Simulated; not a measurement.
Reactions of CH7BOSSi, SMILES `CSBO[SiH3]`.

Isolated molecules relaxed with PBE0-D4/def2-TZVP; ΔE leaves out vibrations. CCSD(T)/CBS is the MP2 limit (def2-TZVPP, def2-QZVPP) plus CCSD(T) − MP2 in def2-TZVPP, frozen cores. This one scheme is used for every species. Functionals use def2-TZVPP. def2 core potentials past Kr. For Ge, Sn outer-core shells are correlated without core-valence functions, which leaves a few kJ/mol of doubt a bond. Scalar relativity is left out up to krypton. Each species was taken in one conformer, which may not be the lowest.

```csv
reaction,CCSD(T)/CBS(def2) (kcal/mol)
`CSBO[SiH3]` + `B[SiH](O)F` → `B[SiH](F)OC` + `[SiH3]OBS`,11.2
`CSBO[SiH3]` + `CC[SiH]` → `CCBSC` + `[SiH]O[SiH3]`,-8.8
`CSBO[SiH3]` + `O[SiH2][SiH2][GeH3]` → `CS[BH][GeH3]` + `O[SiH2][SiH2]O[SiH3]`,9.7
`CSBO[SiH3]` + `CB[SiH2][AlH2]` → `[AlH2][BH]O[SiH3]` + `CB[SiH2]SC`,19.3
`CSBO[SiH3]` → `CSBO` + `[SiH2]`,77.6
`CSBO[SiH3]` + `[OH][SnH2][Cl]` → `[SiH3][O][SnH2][Cl]` + `CSBO`,?
`CSBO[SiH3]` + `C=CCS` → `C=CCS[SiH3]` + `CSBO`,6.5
`CSBO[SiH3]` + `O[SiH3]` → `[SiH3]OBO[SiH3]` + CH₃SH,-15.1
`CSBO[SiH3]` + `NC(N)=O` → `NC(=O)N[SiH3]` + `CSBO`,?
`CSBO[SiH3]` + `OCF` → `FCOBO[SiH3]` + CH₃SH,?
```

(1) Fill in the missing values. (Best estimate.)

Largest T1 diagnostic: 0.014, for `[SiH]O[SiH3]`.

Results:

(1) Computed: `CSBO[SiH3]` + `[OH][SnH2][Cl]` → `[SiH3][O][SnH2][Cl]` + `CSBO`: -3.6 kcal/mol; `CSBO[SiH3]` + `NC(N)=O` → `NC(=O)N[SiH3]` + `CSBO`: +8.4 kcal/mol; `CSBO[SiH3]` + `OCF` → `FCOBO[SiH3]` + CH₃SH: -12.8 kcal/mol.

Wall times of runs on species here (3 to 14 atoms): PBE0-D4/def2-TZVPP single point (26 runs), 0.25 to 5.5 s each; MP2/def2-QZVPP single point (24 runs), 4.3 to 45 s each; PBE0-D4/def2-TZVP relaxation (26 runs), 1.3 s to 3.7 min each; PBE0-D4/def2-TZVP vibrational analysis (22 runs), 0.9 s to 4.4 min each. They ran on 2 to 4 threads of various Arm Neoverse and Intel Xeon processors (where recorded). Some hosts were shared, and the program was a development build.
